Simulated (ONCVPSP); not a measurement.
## How hard is this chromium ONCV potential?

* Element: chromium
* Generator: ONCVPSP 4.0.1
* Type: optimised norm-conserving Vanderbilt (ONCV)
* Functional: LDA (Perdew-Wang 92)
* Relativity: scalar-relativistic
* Frozen core: [Ne] 3s2
* Valence charge: 12
* Reference configuration: 3p6 3d5 4s0.5 4p0.5
* Partial waves: 4s: rc 2.65 bohr, ncon 4, nbas 9, qcut 2.6 1/bohr, 1 projector; 3p+4p: rc 1.95 bohr, ncon 4, nbas 7, qcut 6.5 1/bohr, 2 projectors; 3d: rc 1.10 bohr, ncon 4, nbas 7, qcut 10.2 1/bohr, local
* Local potential: the d channel
* Core correction: polynomial model core, fcfact 0.7

Problem. For each optimised wave give the share of its norm inside rc, the residual kinetic energy above qcut (Ha) and the cutoffs (Ha) for errors of 10, 1, 0.1 and 0.01 mHa per electron.

Solution.

```csv
wave,norm inside rc,residual KE,10 mHa,1 mHa,0.1 mHa,0.01 mHa
4s,0.331,4.5e-04,1.6,2.9,10.7,31.6
3p,0.977,3.8e-05,14.3,17.4,20.0,36.2
4p,0.031,9.4e-06,9.3,14.2,17.9,21.0
3d,0.427,2.6e-03,45.2,78.8,141.2,193.9
```

The occupied waves need 79 Ha and 141 Ha for 1 and 0.1 mHa. Note: ghosts flagged at negative energy: s at -283.2 eV; no localised positive-energy state flagged. A true bound ghost makes a file unfit for plane-wave use. 1 of 4 tests not solved or not reliable.

The ONCVPSP run behind this took 3.5 s (wall time) on one thread (processor not recorded).
